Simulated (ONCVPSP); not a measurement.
## uranium, ONCV: configuration errors across variants

```json
{
 "Element": "uranium",
 "Generator": "ONCVPSP 4.0.1",
 "Type": "optimised norm-conserving Vanderbilt (ONCV)",
 "Functional": "revPBE",
 "Relativity": "scalar-relativistic",
 "Frozen core": "[Xe] 4f14 5d10",
 "Valence charge": "14",
 "Reference configuration": "5f2 6s2 6p6 6d2 7s2",
 "Partial waves": "6s+7s: rc 2.50 bohr, ncon 3, nbas 6, qcut 6.2 1/bohr, 2 projectors; 6p: rc 2.30 bohr, ncon 5, nbas 8, qcut 6 1/bohr, 2 projectors, debl 0.9 Ha; 6d: rc 4.00 bohr, ncon 5, nbas 10, qcut 4.1 1/bohr, 1 projector; 5f: rc 1.65 bohr, ncon 5, nbas 8, qcut 10.6 1/bohr, 3 projectors, debl 3 Ha",
 "Local potential": "polynomial inside 1.65 bohr (lpopt 2, dvloc0 1 Ha)",
 "Core correction": "none"
}
```

In the p channel the program set the typed energies aside and used -0.929, 0.250 Ha.

All-electron excitation energies from the reference (eV): (1) 5f3 6s2 6p6 6d1 7s2 -2.170; (2) 5f3 6s2 6p6 6d1 7s1 4.458; (3) 5f3 6s2 6p6 6d1 7s0 16.371; (4) 5f4 6s2 6p6 6d1 7s0 5.654.

3 further variants failed, have other tests or too few solved ones, and are left out.

Errors AE − PS in meV (a dash: test not solved or not reliable):

```csv
change,(1),(2),(3),(4),bound ghosts,GHOST(+) flags above zero
base,-83,-71,-57,-119,none,none
"local potential polynomial inside 1.60 bohr (lpopt 5, dvloc0 0 Ha)",-74,-64,-51,-105,none,"s, p"
f: debl 4.2,-83,-71,-57,-119,none,none
```

Question: Give the same row for: d: nbas 8.

Answer: -81, -69, -55, -114; bound ghosts: none; GHOST(+) flags above zero: none.

Timing: 3 timed runs behind this took 7.5 to 7.6 s of wall time each, on one thread (processor not recorded).
